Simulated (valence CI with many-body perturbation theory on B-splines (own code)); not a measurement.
The numbers below are computed, except where a source is named.
**A CI+MBPT run for Fm LXVIII**

The program does CI of the valence electrons with many-body perturbation theory for a frozen closed Dirac-Fock core.

Command, and the settings that its task file holds:

```sh
python run_cv.py task.json out
```

```
atom Fm  Z=100  mass_number=257  rms_radius_fm=5.8852
core [Ar] 3d10
valence 4s2 5p3
avg = 1
basis = S
breit = 1
cap = 10000
capref = 1200
cscale = 1
de = 0.0
dress = 0
eps = 2e-08
extrap = 1
h = 0.27
hh = 1
l2 = 3
lcore = 6
maxit = 60
n2 = 5
natural = 1
nlev = 21
nno = [3, 3, 3, 2, 1]
nroot = 26
nsp = [3, 3, 2, 1, 0]
pt2 = 1
qed = 1
rpa = 1
s1 = 1
s2 = 1
s3 = 1
screen = 1
tol = 2e-05
whole = 1
```

(1) What became of the run, and why?

Answers

(1) It gave no result: the start configuration must fill the lowest shells above the core. The program said: "5p is not the lowest shell of its kind above the core".

Cost: the calculation behind this lasted 0.2 s of wall time on one thread of Intel Xeon 6975P-C (Granite Rapids). The host was shared, so the time is rough.
